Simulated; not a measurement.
`C=[CH][Ga]([F])[F]` + H₂O → `[OH][Ga]([F])[F]` + `C=C`  (formal hydrolysis of a Ga–C bond)

Calculated with an electronic-structure code (gas phase, PBE0-D4/def2-TZVP geometries, no zero-point term in ΔE). CBS: MP2 limit from def2 TZ/QZ plus the TZ coupled-cluster correction, frozen cores. This one scheme is used for every species. DFT in def2-TZVPP. B3LYP here is the variant with VWN-RPA as its local correlation; programs differ in this. HSE06 is defined as in plane-wave codes. For Ga outer-core shells are correlated without core-valence functions, which leaves a few kJ/mol of doubt a bond. Scalar relativity is left out up to krypton. Each species was taken in one conformer, which may not be the lowest.

```
             level  ΔE (kcal/mol)  difference from CCSD(T)/CBS
       LDA (SPW92)           -7.1                          0.7
          B3LYP-D4           -8.6                         -0.8
        r2SCAN0-D4           -9.0                         -1.2
          HSE06-D4           -7.7                          0.1
           ωB97X-V           -9.4                         -1.6
            revPBE           -8.6                         -0.8
             HSE06           -8.3                         -0.5
     CCSD/def2-SVP          -13.2                         -5.4
SCS-MP2/def2-TZVPP          -10.8                         -3.0
    CCSD/CBS(def2)           -8.1                         -0.3
       CCSD(T)/CBS           -7.8                            0
```

Task: What do rigid-rotor, harmonic-oscillator terms from PBE0-D4/def2-TZVP frequencies (298.15 K, 1 bar) make of the CCSD(T)/CBS value? (An estimate is asked.)

Result: The calculation gave: ΔZPE = +0.7 kcal/mol, ΔH = -7.8 kcal/mol, ΔS = -3 J/(mol·K), ΔG = -7.6 kcal/mol.

Largest T1 diagnostic among the species: 0.015.

In def2-TZVPP, CCSD(T) changes the Hartree–Fock value by +2.6 kcal/mol (the triples alone add +0.3 kcal/mol) and MP2 changes it by +2.4 kcal/mol. At CCSD(T), def2-SVP lies −5.2 kcal/mol from the extrapolated value and def2-TZVPP −2.0 kcal/mol.

CCSD(T)/CBS has its own doubt, a few kJ/mol and more with outer-core shells, so smaller differences from it don't rank the levels.

Wall times of runs on species here (3 to 8 atoms): PBE0-D4/def2-TZVPP single point (4 runs), 0.2 to 1.3 s each; CCSD(T)/def2-SVP single point (4 runs), 0.15 to 3.1 s each; r2SCAN0-D4/def2-TZVPP single point (4 runs), 0.4 to 2.2 s each; wB97X-V/def2-TZVPP single point (4 runs), 0.5 to 3.1 s each; CCSD(T)/def2-TZVPP single point (4 runs), 0.3 to 30 s each; PBE0-D4/def2-TZVP vibrational analysis (4 runs), 0.8 to 58 s each. They ran on 2 to 4 threads of various AMD EPYC, Arm Neoverse and Intel Xeon processors (where recorded). Some hosts were shared with other jobs. The program was a development build.
